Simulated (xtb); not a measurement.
xtb input:

```bash
xtb mol.xyz --gfn 1 --sp --chrg 0 --uhf 1
```
mol.xyz:
```
3

Sb    -0.61153293    -0.48845125     0.87283156
I     -1.01210683     1.89001114    -0.40903937
I      1.60056305    -1.41999201    -0.43085515
```

Problem. Predict the final energy.

Solution. -10.49358 Eh (GFN1-xTB).
